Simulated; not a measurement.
Results of a calculation; reference values are marked as such.
Problem. The mean radii <r> (bohr) of the occupied orbitals of an atom or ion are listed with their occupations. Code: a radial shooting solver on a logarithmic mesh with Libxc functionals. Model: Dirac Kohn-Sham, Wu-Cohen GGA, spin-unpolarised, spherical densities, finite nucleus; Fermi nuclear charge, rms radius of each element as measured or else 0.836 A^(1/3) + 0.57 fm.

| orbital | occ. | <r> |
|---|---|---|
| 1s1/2 | 2 | 0.01457 |
| 2s1/2 | 2 | 0.06047 |
| 2p1/2 | 2 | 0.04921 |
| 2p3/2 | 4 | 0.05890 |
| 3s1/2 | 2 | 0.1573 |
| 3p1/2 | 2 | 0.1480 |
| 3p3/2 | 4 | 0.1655 |
| 3d3/2 | 4 | 0.1431 |
| 3d5/2 | 6 | 0.1484 |
| 4s1/2 | 2 | 0.3438 |
| 4p1/2 | 2 | 0.3430 |
| 4p3/2 | 4 | 0.3786 |
| 4d3/2 | 4 | 0.3779 |
| 4d5/2 | 6 | 0.3889 |
| 4f5/2 | 6 | 0.3850 |
| 4f7/2 | 8 | 0.3907 |
| 5s1/2 | 2 | 0.7324 |
| 5p1/2 | 2 | 0.7679 |
| 5p3/2 | 4 | 0.8493 |
| 5d3/2 | 4 | 0.9791 |
| 5d5/2 | 6 | 1.010 |
| 6s1/2 | 2 | 1.673 |
| 6p1/2 | 2 | 1.895 |
| 6p3/2 | 4 | 2.128 |

Name the element and its charge. Open shells, if any, are shared by 2j + 1.

Solution. Z = 88, radium, charge +2: Ra2+ in [Rn]. The 1s radius gives Z: for a bare nucleus <r> = (2 gamma + 1)/(2Z) with gamma = sqrt(1 - (Z/c)^2), 0.01439 bohr for Z = 88, and screening makes it slightly larger (0.01457 here). The occupations add up to 86, and the charge is Z minus that.

Run time: the calculation behind this took 0.19 s (wall time) on one thread (processor not recorded).
